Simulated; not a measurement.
## Abstraction of F: C2HF3Sn + C2H5O → C2HF2Sn + C2H5FO

Species: C2HF3Sn `C#[C][Sn]([F])([F])[F]`, singlet; C2H5O (methoxymethyl) `[CH2]OC`, doublet; C2HF2Sn `C#[C][Sn]([F])[F]`, doublet; C2H5FO (methoxymethyl fluoride) `COCF`, singlet. A radical takes F: the energy is the difference in strength between the Sn–F bond broken and the C–F bond made.

Shapes, held fixed at every level: PBE0-D4/def2-TZVP. Flexible molecules stand in one conformer, not always the lowest. Programs: an electronic-structure code. The zero-point and thermal change to 298 K, harmonic and unscaled (PBE0-D4/def2-TZVP), is +9.9 kJ/mol.

```
               level                    kind  ΔH(298 K) (kJ/mol)  less CCSD(T)/def2-TZVPP core time (sum over the molecules)
       HF/def2-TZVPP            Hartree–Fock               +10.0                    +14.2                                  –
    SPW92/def2-TZVPP                     LDA               -42.2                    -38.0                               14 s
r2SCAN-D4/def2-TZVPP                meta-GGA                -8.9                     -4.7                               58 s
  PBE0-D4/def2-TZVPP           global hybrid               -16.2                    -12.0                               34 s
  wB97X-V/def2-TZVPP  range-separated hybrid                -5.6                     -1.4                               88 s
   B2PLYP/def2-TZVPP           double hybrid                -8.5                     -4.3                               60 s
  CCSD(T)/def2-TZVPP   coupled cluster or CI                -4.2                      0.0                             37 min
```

The highest level, CCSD(T)/def2-TZVPP, gives ΔH(298 K) = -4.2 kJ/mol; the levels span -42.2 to +10.0. They disagree on the sign: 1 of 7 are positive. The column of differences is taken from that level and isn't an error. No measured value is set beside it here. Open shells run unrestricted unless RO is named. For atoms past krypton def2 sets carry core potentials with scalar relativity. Correlated rows may include outer-core shells of Sn, which these sets cover unevenly. Core time is wall time times threads, on shared x86 and Arm servers, and rough.

Run times: 28 timed runs behind this (inputs of 6 to 9 atoms) needed 0.7 s to 6 min of wall time each (median 4.8 s), on 2 to 4 threads of Arm Neoverse V1 or Intel Xeon at 2.8 GHz (where recorded). For example: PBE0-D4/def2-TZVPP single point (4 runs), 1.4 to 3.7 s each; r2SCAN-D4/def2-TZVPP single point (4 runs), 2.5 to 6.5 s each; wB97X-V/def2-TZVPP single point (4 runs), 3.9 to 9 s each; PBE0-D4/def2-TZVP vibrational analysis (4 runs), 52 s to 1.7 min each; CCSD(T)/def2-TZVPP single point (4 runs), 43 s to 6 min each. The times give a sense of scale, and aren't a controlled comparison. Some hosts were shared with other jobs. The program was a development build.
